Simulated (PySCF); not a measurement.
## Two-component Hartree-Fock for Db¹⁰⁰⁺ (dubnium, charge +100)

Start: [He] 2s2 2p1; 2p3/2 filled at m_j = +3/2. Calculated with PySCF 2.14 in an even-tempered Gaussian basis (15 s from 120 bohr⁻², ratio 2.4; 14 p from 150 bohr⁻², ratio 2.4; 5 d from 470 bohr⁻², ratio 2.6; 4 f from 710 bohr⁻², ratio 2.6): generalised Hartree-Fock with the X2C-1e Hamiltonian and a Gaussian nucleus; one run each with spin-orbit coupling (SO) screened by Boettger's factors, then bare. This is a chosen level, not necessarily the ground level.

```json
{"spinor shell": "1s1/2", "electrons": "2", "ε, screened SO (eV)": "-176804.1", "ε, bare SO (eV)": "-176805.0", "weight of nominal j (bare SO)": "1.000", "rms radius, bare SO (bohr)": "0.0122"}
{"spinor shell": "2s1/2", "electrons": "2", "ε, screened SO (eV)": "-45028.9", "ε, bare SO (eV)": "-45029.2", "weight of nominal j (bare SO)": "1.000", "rms radius, bare SO (bohr)": "0.0485"}
{"spinor shell": "2p3/2", "electrons": "1", "ε, screened SO (eV)": "-36529.0", "ε, bare SO (eV)": "-36496.7", "weight of nominal j (bare SO)": "1.000", "rms radius, bare SO (bohr)": "0.0501"}
```

| quantity | screened SO | bare SO |
| --- | --- | --- |
| E (hartree) | -17976.81060 | -17975.62392 |
| M_J | 3/2 | 3/2 |
| ⟨J²⟩ | 3.750 | 3.750 |
| ⟨L²⟩ | 2.000 | 2.000 |
| ⟨S²⟩ | 0.750 | 0.750 |

Each row is a mean over spinors that exchange with the open shell spreads, by up to 106.01 eV (2s1/2).

Breit and QED terms are absent; they matter most for the inner s and p1/2 levels.

Densities and radii are taken from the X2C orbitals without a picture-change correction, which distorts them close to the nucleus.
